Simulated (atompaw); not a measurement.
# LDA (PW92) PAW (atompaw) dataset for Ti, scalar-relativistic all-electron reference.

| Property | Result |
| --- | --- |
| Element | titanium (Ti) |
| Generator | atompaw 4.2.0.5 |
| Type | PAW |
| Functional | LDA (PW92) |
| Relativity | scalar-relativistic |
| Frozen core | [Ne] 3s2 |
| Valence charge | 10 |
| Reference configuration | 3p6 3d2 4s2 4p0 |
| Partial waves | 4s (bound): rc 2.95 bohr; 4s channel at 0.05 Ry: rc 2.95 bohr; 3p (bound): rc 1.35 bohr; 4p (bound, empty): rc 2.15 bohr; 3d (bound): rc 2.40 bohr; 3d channel at 3.1 Ry: rc 2.95 bohr |
| Local potential | bessel scheme, radius 2.85 bohr |
| Core correction | smooth core density matched at 2.30 bohr |
| Augmentation charge | sinc compensation charge, radius 2.25 bohr; PAW radius 2.95 bohr; waves and projectors: custom polynom vanderbiltortho |

Calculated quality:

| Quantity | Value |
| --- | --- |
| Cutoffs needed | 40 Ry and 70 Ry (the cutoffs (Ry, on a coarse ladder) from which the occupation-weighted sum of valence levels, in a spherical-Bessel basis at the reference potential, stays within 10 and 1 mRy of its value at 400 Ry) |
| Ghost test | no extra level below or beside the all-electron valence levels (s, p, d, f tested) (spherical-Bessel basis up to 400 Ry, 20 bohr box) |
| Lowest eigenvalue of the overlap operator | 0.12 (p channel) |
| Overlap eigenvalues printed by atompaw (projector basis) | 0.0173, 0.144, 0.257, 442, 2.82e+03, 6.62e+05 |
| Share of each valence orbital outside the PAW sphere | 4s 61 %, 3p 0 %, 4p 84 %, 3d 9 % |

Generation and tests took about 6.4 s on one core of a shared server CPU.
